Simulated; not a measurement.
**Nudged elastic band run: Cl2H8HfN2Si**

Input:

```yaml
crystal:
  periodic: [false, false, false]
  atoms:
    - { symbol: Hf, position_ang: [-0.240208, 0.633636, -0.060668] }
    - { symbol: Cl, position_ang: [-0.62657, 0.986948, 2.285125] }
    - { symbol: "N", position_ang: [1.743397, 0.796496, -0.447472] }
    - { symbol: H, position_ang: [2.46474, 0.232502, -0.029337] }
    - { symbol: H, position_ang: [2.176295, 1.4495, -1.076383] }
    - { symbol: "N", position_ang: [-1.132971, 2.106665, -1.122624] }
    - { symbol: H, position_ang: [-1.555926, 2.003208, -2.030301] }
    - { symbol: H, position_ang: [-1.277647, 3.05293, -0.81133] }
    - { symbol: Cl, position_ang: [-1.069909, -1.481523, -0.854841] }
    - { symbol: Si, position_ang: [1.485937, -3.698235, 1.494602] }
    - { symbol: H, position_ang: [0.118615, -3.889648, 2.02472] }
    - { symbol: H, position_ang: [1.613885, -4.33231, 0.163735] }
    - { symbol: H, position_ang: [2.471119, -4.297811, 2.424963] }
    - { symbol: H, position_ang: [1.771745, -2.246857, 1.374811] }
basis:
  gaussian: { orbitals: def2-SVP }
hamiltonian:
  xc: hf
neb:
  order_check: false
  images: 5
  f_tol: 0.03
  max_iterations: 60
  final_atoms:
    - { symbol: Hf, position_ang: [0.31579485, -0.51524367, -0.9971988] }
    - { symbol: Cl, position_ang: [1.21744304, 1.24258045, 2.79577534] }
    - { symbol: "N", position_ang: [2.13329449, 0.37143902, -0.85046033] }
    - { symbol: H, position_ang: [2.91644157, 0.24243862, -1.4698527] }
    - { symbol: H, position_ang: [2.40589316, 1.02290143, -0.13263167] }
    - { symbol: "N", position_ang: [-1.15474293, 0.59819648, -0.15565522] }
    - { symbol: H, position_ang: [-2.12827799, 0.60276807, -0.41230033] }
    - { symbol: H, position_ang: [-1.02779165, 1.2487462, 0.60246167] }
    - { symbol: Cl, position_ang: [-0.20688415, -1.3663086, -3.18235505] }
    - { symbol: Si, position_ang: [0.53705745, -2.70781779, 0.7406987] }
    - { symbol: H, position_ang: [-0.70397967, -3.52887041, 0.8434598] }
    - { symbol: H, position_ang: [1.64500844, -3.64426607, 0.39322822] }
    - { symbol: H, position_ang: [0.82757193, -2.24029749, 2.135379] }
    - { symbol: H, position_ang: [1.16567345, -0.01076525, 3.02445138] }
  initial_path:
    images:
      - { positions_ang: [[-0.240208, 0.633636, -0.060668], [-0.62657, 0.986948, 2.285125], [1.743397, 0.796496, -0.447472], [2.46474, 0.232502, -0.029337], [2.176295, 1.4495, -1.076383], [-1.132971, 2.106665, -1.122624], [-1.555926, 2.003208, -2.030301], [-1.277647, 3.05293, -0.81133], [-1.069909, -1.481523, -0.854841], [1.485937, -3.698235, 1.494602], [0.118615, -3.889648, 2.02472], [1.613885, -4.33231, 0.163735], [2.471119, -4.297811, 2.424963], [1.771745, -2.246857, 1.374811]] }
      - { positions_ang: [[-0.16387451, 0.41743413, -0.04420818], [-0.44219917, 0.65089101, 2.47609316], [1.85810033, 0.54523064, -0.53221669], [2.51454762, -0.13205402, -0.31055569], [2.30669983, 1.29107581, -1.00478973], [-1.11668536, 1.99156777, -1.00400562], [-1.73594554, 1.8952605, -1.71075645], [-1.04749856, 2.93391826, -0.81574281], [-1.08786933, -1.68788976, -0.86301765], [1.36378823, -3.30792756, 1.30492958], [0.15881779, -3.80277514, 1.53231384], [1.88710968, -3.79681169, 0.21619353], [2.06536411, -3.69500575, 2.40961768], [1.38214689, -1.98741322, 1.68114504]] }
      - { positions_ang: [[-0.08754103, 0.20123226, -0.02774836], [-0.25782833, 0.31483403, 2.66706132], [1.97280366, 0.29396529, -0.61696138], [2.56435524, -0.49661004, -0.59177439], [2.43710466, 1.13265163, -0.93319647], [-1.10039973, 1.87647054, -0.88538724], [-1.91596508, 1.787313, -1.3912119], [-0.81735013, 2.81490652, -0.82015562], [-1.10582966, -1.89425651, -0.8711943], [1.24163946, -2.91762013, 1.11525716], [0.19902057, -3.71590228, 1.03990768], [2.16033436, -3.26131337, 0.26865205], [1.65960922, -3.0922005, 2.39427236], [0.99254879, -1.72796944, 1.98747909]] }
      - { positions_ang: [[-0.01120754, -0.01496961, -0.01128854], [-0.0734575, -0.02122296, 2.85802947], [2.08750698, 0.04269993, -0.70170608], [2.61416285, -0.86116606, -0.87299308], [2.56750948, 0.97422744, -0.8616032], [-1.08411409, 1.76137331, -0.76676886], [-2.09598462, 1.67936551, -1.07166735], [-0.58720169, 2.69589478, -0.82456843], [-1.12378999, -2.10062327, -0.87937096], [1.11949069, -2.52731269, 0.92558474], [0.23922336, -3.62902942, 0.54750151], [2.43355904, -2.72581506, 0.32111058], [1.25385434, -2.48939525, 2.37892705], [0.60295068, -1.46852566, 2.29381313]] }
      - { positions_ang: [[0.09779326, -0.18172763, -0.33992529], [0.35684268, 0.40004484, 2.83727809], [2.10276948, 0.15227963, -0.75129083], [2.71492243, -0.49329783, -1.07194628], [2.51363738, 0.9904521, -0.61861269], [-1.10765704, 1.3736477, -0.56306432], [-2.10674908, 1.32049969, -0.85187834], [-0.73406501, 2.21351192, -0.34889173], [-0.81815471, -1.85585171, -1.64703232], [0.92534628, -2.58748106, 0.86395606], [-0.07517765, -3.59564308, 0.64615428], [2.17070884, -3.0319654, 0.34514979], [1.1117602, -2.40636266, 2.29774436], [0.79052494, -0.98260552, 2.53735922]] }
      - { positions_ang: [[0.20679405, -0.34848565, -0.66856205], [0.78714286, 0.82131264, 2.81652671], [2.11803199, 0.26185932, -0.80087558], [2.815682, -0.1254296, -1.27089949], [2.45976527, 1.00667677, -0.37562218], [-1.13119998, 0.98592209, -0.35935977], [-2.11751353, 0.96163388, -0.63208934], [-0.88092833, 1.73112906, 0.12678497], [-0.51251943, -1.61108015, -2.41469368], [0.73120187, -2.64764943, 0.80232738], [-0.38957866, -3.56225674, 0.74480704], [1.90785864, -3.33811573, 0.36918901], [0.96966606, -2.32333008, 2.21656168], [0.97809919, -0.49668538, 2.7809053]] }
      - { positions_ang: [[0.31579485, -0.51524367, -0.9971988], [1.21744304, 1.24258045, 2.79577534], [2.13329449, 0.37143902, -0.85046033], [2.91644157, 0.24243862, -1.4698527], [2.40589316, 1.02290143, -0.13263167], [-1.15474293, 0.59819648, -0.15565522], [-2.12827799, 0.60276807, -0.41230033], [-1.02779165, 1.2487462, 0.60246167], [-0.20688415, -1.3663086, -3.18235505], [0.53705745, -2.70781779, 0.7406987], [-0.70397967, -3.52887041, 0.8434598], [1.64500844, -3.64426607, 0.39322822], [0.82757193, -2.24029749, 2.135379], [1.16567345, -0.01076525, 3.02445138]] }
```

Run as:

```bash
$ dft run input.yaml --threads 4 --pin off --max-ram 5120MiB --backend cpu --events-out ev --progress --plain --runs-dir out
```

Output, in part (warnings, iteration lines, the closing report on the highest movable image, with atoms numbered from 0):

```
NEB end point (image 0): max|allowed force component| = 1.558e-2 eV/Å (the criterion of neb.relax_end_points is 1.000e-2)
NEB end point (image 6): max|allowed force component| = 1.745e-2 eV/Å (the criterion of neb.relax_end_points is 1.000e-2)
NEB iter   1: max|band force component| = 5.204e0 eV/Å  barrier→ = 6.6176 eV  barrier← = 4.3226 eV  Δτ_max = 0.2000 Å  (262 SCF iters)
NEB iter   2: max|band force component| = 2.740e0 eV/Å  barrier→ = 4.9769 eV  barrier← = 2.6819 eV  Δτ_max = 0.2000 Å  (193 SCF iters)
NEB iter   3: max|band force component| = 1.526e0 eV/Å  barrier→ = 3.9536 eV  barrier← = 1.6586 eV  Δτ_max = 0.2000 Å  (185 SCF iters)
NEB iter   4: max|band force component| = 1.639e0 eV/Å  barrier→ = 3.4178 eV  barrier← = 1.1228 eV  Δτ_max = 0.1000 Å  (188 SCF iters)
NEB iter   5: max|band force component| = 1.587e0 eV/Å  barrier→ = 3.0240 eV  barrier← = 0.7290 eV  Δτ_max = 0.0996 Å  (182 SCF iters)
NEB iter   6: max|band force component| = 1.519e0 eV/Å  barrier→ = 2.9020 eV  barrier← = 0.6070 eV  Δτ_max = 0.1005 Å  (183 SCF iters)
NEB iter   7: max|band force component| = 1.160e0 eV/Å  barrier→ = 2.8596 eV  barrier← = 0.5645 eV  Δτ_max = 0.1996 Å  (182 SCF iters)
NEB iter   8: max|band force component| = 9.339e-1 eV/Å  barrier→ = 2.8797 eV  barrier← = 0.5847 eV  Δτ_max = 0.1993 Å  (184 SCF iters)
NEB iter   9: max|band force component| = 8.008e-1 eV/Å  barrier→ = 2.7560 eV  barrier← = 0.4609 eV  Δτ_max = 0.2000 Å  (181 SCF iters)
NEB iter  10: max|band force component| = 2.039e0 eV/Å  barrier→ = 2.9825 eV  barrier← = 0.6874 eV  Δτ_max = 0.1012 Å  (183 SCF iters)
NEB iter  11: max|band force component| = 4.011e-1 eV/Å  barrier→ = 2.7356 eV  barrier← = 0.4406 eV  CI = image 4  Δτ_max = 0.1987 Å  (186 SCF iters)
NEB iter  12: max|band force component| = 1.828e0 eV/Å  barrier→ = 2.8765 eV  barrier← = 0.5815 eV  CI = image 4  Δτ_max = 0.1002 Å  (186 SCF iters)
NEB iter  13: max|band force component| = 1.809e0 eV/Å  barrier→ = 2.9238 eV  barrier← = 0.6287 eV  CI = image 4  Δτ_max = 0.2000 Å  (183 SCF iters)
NEB iter  14: max|band force component| = 2.301e0 eV/Å  barrier→ = 3.1255 eV  barrier← = 0.8304 eV  CI = image 4  Δτ_max = 0.2000 Å  (187 SCF iters)
NEB iter  15: max|band force component| = 1.149e0 eV/Å  barrier→ = 3.2311 eV  barrier← = 0.9361 eV  CI = image 4  Δτ_max = 0.1929 Å  (184 SCF iters)
NEB iter  16: max|band force component| = 9.150e-1 eV/Å  barrier→ = 3.3480 eV  barrier← = 1.0529 eV  CI = image 4  Δτ_max = 0.2000 Å  (188 SCF iters)
NEB iter  17: max|band force component| = 8.925e-1 eV/Å  barrier→ = 3.3826 eV  barrier← = 1.0875 eV  CI = image 4  Δτ_max = 0.0994 Å  (184 SCF iters)
NEB iter  18: max|band force component| = 5.732e-1 eV/Å  barrier→ = 3.2811 eV  barrier← = 0.9861 eV  CI = image 4  Δτ_max = 0.1018 Å  (189 SCF iters)
NEB iter  19: max|band force component| = 6.899e-1 eV/Å  barrier→ = 3.2856 eV  barrier← = 0.9905 eV  CI = image 4  Δτ_max = 0.0502 Å  (188 SCF iters)
NEB iter  20: max|band force component| = 4.503e-1 eV/Å  barrier→ = 3.2586 eV  barrier← = 0.9636 eV  CI = image 4  Δτ_max = 0.0501 Å  (189 SCF iters)
NEB iter  21: max|band force component| = 2.777e-1 eV/Å  barrier→ = 3.2433 eV  barrier← = 0.9483 eV  CI = image 4  Δτ_max = 0.0913 Å  (192 SCF iters)
NEB iter  22: max|band force component| = 2.569e-1 eV/Å  barrier→ = 3.2256 eV  barrier← = 0.9305 eV  CI = image 4  Δτ_max = 0.0456 Å  (192 SCF iters)
NEB iter  23: max|band force component| = 1.718e-1 eV/Å  barrier→ = 3.2225 eV  barrier← = 0.9274 eV  CI = image 4  Δτ_max = 0.0891 Å  (191 SCF iters)
NEB iter  24: max|band force component| = 1.186e-1 eV/Å  barrier→ = 3.2155 eV  barrier← = 0.9204 eV  CI = image 4  Δτ_max = 0.0651 Å  (190 SCF iters)
NEB iter  25: max|band force component| = 1.673e-1 eV/Å  barrier→ = 3.2077 eV  barrier← = 0.9126 eV  CI = image 4  Δτ_max = 0.0327 Å  (191 SCF iters)
NEB iter  26: max|band force component| = 1.619e-1 eV/Å  barrier→ = 3.2037 eV  barrier← = 0.9087 eV  CI = image 4  Δτ_max = 0.0327 Å  (193 SCF iters)
NEB iter  27: max|band force component| = 1.484e-1 eV/Å  barrier→ = 3.2005 eV  barrier← = 0.9054 eV  CI = image 4  Δτ_max = 0.0327 Å  (193 SCF iters)
NEB iter  28: max|band force component| = 1.307e-1 eV/Å  barrier→ = 3.1977 eV  barrier← = 0.9027 eV  CI = image 4  Δτ_max = 0.0652 Å  (192 SCF iters)
NEB iter  29: max|band force component| = 9.848e-2 eV/Å  barrier→ = 3.1901 eV  barrier← = 0.8951 eV  CI = image 4  Δτ_max = 0.0651 Å  (186 SCF iters)
NEB iter  30: max|band force component| = 8.825e-2 eV/Å  barrier→ = 3.1824 eV  barrier← = 0.8873 eV  CI = image 4  Δτ_max = 0.0652 Å  (190 SCF iters)
NEB iter  31: max|band force component| = 9.516e-2 eV/Å  barrier→ = 3.1762 eV  barrier← = 0.8811 eV  CI = image 4  Δτ_max = 0.0327 Å  (188 SCF iters)
NEB iter  32: max|band force component| = 1.523e-1 eV/Å  barrier→ = 3.1731 eV  barrier← = 0.8781 eV  CI = image 4  Δτ_max = 0.0163 Å  (189 SCF iters)
NEB iter  33: max|band force component| = 1.633e-1 eV/Å  barrier→ = 3.1711 eV  barrier← = 0.8761 eV  CI = image 4  Δτ_max = 0.0163 Å  (196 SCF iters)
NEB iter  34: max|band force component| = 1.663e-1 eV/Å  barrier→ = 3.1687 eV  barrier← = 0.8737 eV  CI = image 4  Δτ_max = 0.0163 Å  (195 SCF iters)
NEB iter  35: max|band force component| = 1.597e-1 eV/Å  barrier→ = 3.1661 eV  barrier← = 0.8711 eV  CI = image 4  Δτ_max = 0.0327 Å  (196 SCF iters)
NEB iter  36: max|band force component| = 1.297e-1 eV/Å  barrier→ = 3.1608 eV  barrier← = 0.8658 eV  CI = image 4  Δτ_max = 0.0652 Å  (189 SCF iters)
NEB iter  37: max|band force component| = 1.743e-1 eV/Å  barrier→ = 3.1608 eV  barrier← = 0.8658 eV  CI = image 4  Δτ_max = 0.0327 Å  (190 SCF iters)
NEB iter  38: max|band force component| = 3.935e-1 eV/Å  barrier→ = 3.1618 eV  barrier← = 0.8668 eV  CI = image 4  Δτ_max = 0.0163 Å  (189 SCF iters)
NEB iter  39: max|band force component| = 4.178e-1 eV/Å  barrier→ = 3.1592 eV  barrier← = 0.8641 eV  CI = image 4  Δτ_max = 0.0327 Å  (196 SCF iters)
NEB iter  40: max|band force component| = 3.561e-1 eV/Å  barrier→ = 3.1523 eV  barrier← = 0.8573 eV  CI = image 4  Δτ_max = 0.0656 Å  (194 SCF iters)
NEB iter  41: max|band force component| = 2.286e-1 eV/Å  barrier→ = 3.1412 eV  barrier← = 0.8461 eV  CI = image 4  Δτ_max = 0.1306 Å  (188 SCF iters)
NEB iter  42: max|band force component| = 1.196e-1 eV/Å  barrier→ = 3.1247 eV  barrier← = 0.8296 eV  CI = image 4  Δτ_max = 0.1140 Å  (179 SCF iters)
NEB iter  43: max|band force component| = 1.461e-1 eV/Å  barrier→ = 3.1167 eV  barrier← = 0.8217 eV  CI = image 4  Δτ_max = 0.0572 Å  (180 SCF iters)
NEB iter  44: max|band force component| = 1.865e-1 eV/Å  barrier→ = 3.1128 eV  barrier← = 0.8177 eV  CI = image 4  Δτ_max = 0.0287 Å  (189 SCF iters)
NEB iter  45: max|band force component| = 1.624e-1 eV/Å  barrier→ = 3.1097 eV  barrier← = 0.8146 eV  CI = image 4  Δτ_max = 0.0286 Å  (192 SCF iters)
NEB iter  46: max|band force component| = 1.677e-1 eV/Å  barrier→ = 3.1084 eV  barrier← = 0.8133 eV  CI = image 4  Δτ_max = 0.0285 Å  (189 SCF iters)
NEB iter  47: max|band force component| = 1.547e-1 eV/Å  barrier→ = 3.1119 eV  barrier← = 0.8168 eV  CI = image 4  Δτ_max = 0.0346 Å  (192 SCF iters)
NEB iter  48: max|band force component| = 2.397e-1 eV/Å  barrier→ = 3.1100 eV  barrier← = 0.8150 eV  CI = image 4  Δτ_max = 0.0174 Å  (192 SCF iters)
NEB iter  49: max|band force component| = 1.363e-1 eV/Å  barrier→ = 3.1105 eV  barrier← = 0.8155 eV  CI = image 4  Δτ_max = 0.0347 Å  (195 SCF iters)
NEB iter  50: max|band force component| = 1.017e-1 eV/Å  barrier→ = 3.1085 eV  barrier← = 0.8134 eV  CI = image 4  Δτ_max = 0.0347 Å  (192 SCF iters)
NEB iter  51: max|band force component| = 7.355e-2 eV/Å  barrier→ = 3.1061 eV  barrier← = 0.8110 eV  CI = image 4  Δτ_max = 0.0347 Å  (190 SCF iters)
NEB iter  52: max|band force component| = 6.573e-2 eV/Å  barrier→ = 3.1050 eV  barrier← = 0.8099 eV  CI = image 4  Δτ_max = 0.0347 Å  (190 SCF iters)
NEB iter  53: max|band force component| = 4.769e-2 eV/Å  barrier→ = 3.1038 eV  barrier← = 0.8088 eV  CI = image 4  Δτ_max = 0.0312 Å  (190 SCF iters)
NEB iter  54: max|band force component| = 4.135e-2 eV/Å  barrier→ = 3.1031 eV  barrier← = 0.8080 eV  CI = image 4  Δτ_max = 0.0290 Å  (180 SCF iters)
NEB iter  55: max|band force component| = 3.503e-2 eV/Å  barrier→ = 3.1025 eV  barrier← = 0.8075 eV  CI = image 4  Δτ_max = 0.0275 Å  (191 SCF iters)
NEB iter  56: max|band force component| = 2.937e-2 eV/Å  barrier→ = 3.1022 eV  barrier← = 0.8071 eV  CI = image 4  Δτ_max = 0.0000 Å  (365 SCF iters)
Total energy: -37242.27996741 eV, -1368.6285450782 hartree
Atom 0 at     0.408743    -0.265828    -0.523685 Å, force    -0.004166    -0.006729     0.005808 eV/Å
Atom 1 at     1.070521     0.420062     2.056018 Å, force     0.003975    -0.005874    -0.000611 eV/Å
Atom 2 at     2.227297     0.523899    -1.019762 Å, force     0.017773     0.017586    -0.013053 eV/Å
Atom 3 at     2.659275     0.418567    -1.922622 Å, force    -0.014095    -0.016191    -0.012034 eV/Å
Atom 4 at     2.780081     1.165325    -0.478779 Å, force    -0.005777     0.004796     0.021121 eV/Å
Atom 5 at    -1.229537     0.922675    -0.231235 Å, force     0.016176     0.001044     0.001711 eV/Å
Atom 6 at    -2.007321     0.968114    -0.868228 Å, force    -0.004366     0.000248     0.000235 eV/Å
Atom 7 at    -1.353878     1.624972     0.476700 Å, force    -0.003773    -0.002167    -0.001601 eV/Å
Atom 8 at    -0.191658    -1.410037    -2.550318 Å, force    -0.000945     0.000080    -0.001334 eV/Å
Atom 9 at     0.536716    -2.687067     1.053117 Å, force     0.002271     0.006344     0.000509 eV/Å
Atom 10 at    -0.670101    -3.366118     1.594308 Å, force    -0.001748    -0.004074    -0.002327 eV/Å
Atom 11 at     1.582400    -3.734438     0.915186 Å, force     0.002970     0.000767     0.002747 eV/Å
Atom 12 at     1.061880    -2.123895     2.491849 Å, force    -0.010033    -0.004624    -0.001063 eV/Å
Atom 13 at     1.068084    -1.140731     2.342451 Å, force     0.001737     0.008794    -0.000108 eV/Å
Dipole moment:     0.089391     0.130529     0.230085 e Å
```

The forces met the threshold. Neighbouring images differ by up to 2.6 eV, so the band resolves the path poorly. A vibrational analysis at the climbing image gives one clearly imaginary mode, 1168i cm⁻¹: a first-order saddle point. The orbitals stay closed-shell, which can raise the energy where a bond breaks towards radicals; this wasn't checked here.

Final band (atoms are numbered from 1 in the order of the input):

```tsv
image	path coordinate (Å)	energy (kcal/mol)	Hf1–Cl2 (Å)	Si10–H14 (Å)	Hf1–Si10 (Å)
0	0.00	0.0	2.40	1.48	4.92
1	2.24	0.1	2.41	1.48	4.75
2	4.48	3.2	2.41	1.48	4.30
3	6.72	11.2	2.44	1.48	3.66
4	8.97	71.5	2.75	2.08	2.89
5	10.22	55.5	3.48	2.86	2.86
6	11.48	52.9	4.28	3.59	2.81
```

Time of the run: 11 min on 4 threads of Arm Neoverse V2, with other jobs on the host, peak memory 0.33 GiB.
